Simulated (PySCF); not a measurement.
The multiplicity is imposed and other spin states were not computed.

# [Os(NH3)6]2+ (charge 2, multiplicity 1)

Method: TPSSh-D3(BJ)/def2-TZVP // TPSS-D3(BJ)/def2-SVP in PySCF.

- HOMO = -11.61 eV
- HOMO–LUMO gap = 3.74 eV
- LUMO = -7.87 eV
- charge on the central atom (Mulliken) = 0.43 e
- total energy = -429.8181 Ha
- cost = around 24 core-minutes (rough)

```xyz
25

Os    -0.0008     0.0032    -0.0001
N     -2.1932    -0.0963    -0.2476
H     -2.5559    -1.0260    -0.5111
H     -2.5668     0.5334    -0.9752
H     -2.7360     0.1526     0.5947
N      0.2508    -0.0816    -2.1927
H      0.5028     0.8170    -2.6345
H     -0.5872    -0.3875    -2.7119
H      0.9912    -0.7269    -2.5101
N     -0.2533     0.0887     2.1922
H     -1.1926    -0.1751     2.5302
H     -0.0911     1.0187     2.6094
H      0.3801    -0.5350     2.7168
N      2.1916     0.1016     0.2485
H      2.5075     0.3736     1.1927
H      2.6592     0.7775    -0.3761
H      2.6880    -0.7851     0.0658
N      0.0887    -2.2018     0.0959
H     -0.6218    -2.6287     0.7110
H      0.9805    -2.5837     0.4491
H     -0.0450    -2.6790    -0.8095
N     -0.0894     2.2077    -0.0966
H     -0.8566     2.6255     0.4533
H     -0.2272     2.5947    -1.0438
H      0.7561     2.6890     0.2480
```
Charge +2, spin multiplicity 1.
